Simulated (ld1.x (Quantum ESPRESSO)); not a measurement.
PBEsol ultrasoft dataset for iridium (Ir), scalar-relativistic all-electron reference.

Ir, ultrasoft, made with ld1.x (Quantum ESPRESSO) 7.5 (PBEsol, scalar-relativistic). Core [Kr] 4d10 4f14, reference 5s2 5p6 5d7 6s0 6p0 (charge +2). Waves: 5s (bound): rcut 1.65, rcutus 1.90 bohr; 6s (bound, empty): rcut 1.65, rcutus 1.90 bohr; 5p (bound): rcut 1.55, rcutus 1.70 bohr; 6p (bound, empty): rcut 1.55, rcutus 1.70 bohr; 5d (bound): rcut 1.85, rcutus 2.35 bohr; 5d channel at -0.95 Ry: rcut 1.85, rcutus 2.35 bohr. Local part: all-electron potential smoothed inside 1.35 bohr (lloc = -1). Core correction: Bessel-smoothed model core inside 0.80 bohr. Augmentation charge: built from norm-conserving waves at rcut, not smoothed further.

All-electron outer shells of the reference configuration (PBEsol, scalar-relativistic, ld1.x):

| shell | level (eV) | outermost node (bohr) | outermost maximum (bohr) |
| --- | --- | --- | --- |
| 5s | -115.73 | 0.50 | 0.89 |
| 4f | -79.91 | – | 0.39 |
| 5p | -72.45 | 0.54 | 1.01 |
| 5d | -24.44 | 0.59 | 1.29 |
| 6s | -21.48 | 1.16 | 2.24 |
| 6p | -13.95 | 1.37 | 2.84 |

Problem. Is the overlap operator S = 1 + Σ q|β⟩⟨β| positive definite (Bessel basis up to 400 Ry)?

Solution. No: its lowest eigenvalue is -0.105, in the s channel, so the generalised eigenproblem breaks down once the basis is large enough.

Its largest configuration-test error is -7294 meV (5s2 5p5 5d7 6s2 6p0), which is poor. 1 of 7 tests not solved or not reliable. Not counted: 5s2 5p6 5d7 6s0 6p2 (solver errors, printed error -13.7 eV).

A Bessel basis up to 400 Ry misses an occupied level by 1.42 Ry, so cutoffs and ghosts were not judged. Its overlap operator is not positive definite in a basis up to 400 Ry (lowest eigenvalue s -0.11, d -0.0028), so the file is unfit for use: the generalised eigenproblem breaks down once the basis is large enough, and its test numbers describe a broken file.

Timing: the calculation behind this took 3.1 s (wall time) on one thread (processor not recorded).
